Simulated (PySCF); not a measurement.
## Radial density of Ra⁶⁹⁺ (radium, charge +69)

UHF, [Ar] 3d1, 2D determinant. All numbers are calculated (PySCF 2.14, the non-relativistic Hamiltonian (point nucleus), in an uncontracted even-tempered set (16 s from 21 bohr⁻², ratio 2.5; 10 p from 28 bohr⁻², ratio 2.5; 7 d from 28 bohr⁻², ratio 2.5; 4 f from 97 bohr⁻², ratio 2.7; 3 g from 150 bohr⁻², ratio 2.7)).

```
r (bohr)  4πr²ρ (e/bohr)  4πr²(ρα − ρβ)
0.000290          0.4915         0.0000
0.000487           1.343         0.0000
0.000820           3.584         0.0000
 0.00138           9.189         0.0000
 0.00232           22.04        -0.0001
 0.00390           47.25        -0.0002
 0.00656           84.16        -0.0002
  0.0110           112.1         0.0011
  0.0186           107.0         0.0241
  0.0312           117.0         0.2803
  0.0525           143.0         1.9952
  0.0883           71.31         6.7275
   0.149           73.84         6.6767
   0.250           15.96         0.8414
   0.420          0.1386         0.0064
```

A non-relativistic calculation at this Z misses sizeable relativistic shifts. Spin-orbit coupling, absent here, splits the open shell strongly.
